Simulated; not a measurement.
A made-up structure of CH4BNS, closed shell:

```csv
atom,x (Å),y (Å),z (Å)
N1,-1.2719,0.8031,-0.3421
C2,0.0878,0.8523,0.0800
B3,1.0147,-0.6436,0.2728
S4,0.1561,-2.3786,-0.0995
H5,-1.7377,1.8441,-0.4211
H6,0.6390,1.9268,0.3165
H7,2.2912,-0.6387,0.6664
H8,-1.1792,-1.7655,-0.4729
```

It is relaxed with PBE-D4/def2-SVP and then PBE0-D4/def2-TZVP. Atoms count as bonded within 1.22 times the sum of their covalent radii (H–H: 0.88 Å). The end point is not checked to be a true minimum.

Q: Does its bonding change? (A judgement: the text doesn't fix the answer.)

A: By the calculation: No: no bond forms or breaks.

Where it ends: The first stage lowers the energy by 1.89 eV in 6 steps. It ends as CH₄BNS ([NH][CH][BH][SH]):
```
atom    x (Å)    y (Å)    z (Å)
  N1  -1.1360   0.7171  -0.3044
  C2   0.0784   0.7609   0.0711
  B3   0.9059  -0.5746   0.2438
  S4   0.1395  -2.1238  -0.0892
  H5  -1.5517   1.6466  -0.3753
  H6   0.5712   1.7203   0.2810
  H7   2.0454  -0.5701   0.5960
  H8  -1.0526  -1.5764  -0.4230
```

Labels in which every atom is bracketed show which atoms are joined, not bond orders.

For scale, one of the runs: PBE0-D4/def2-TZVP relaxation, 154 basis functions, launched by `dft run in.yaml --threads 2 --pin off --events-out ev --progress --plain --max-ram 4352MiB`. Hardware: 2 CPU threads of an Arm Neoverse V1, shared host. Wall time about 32 s.
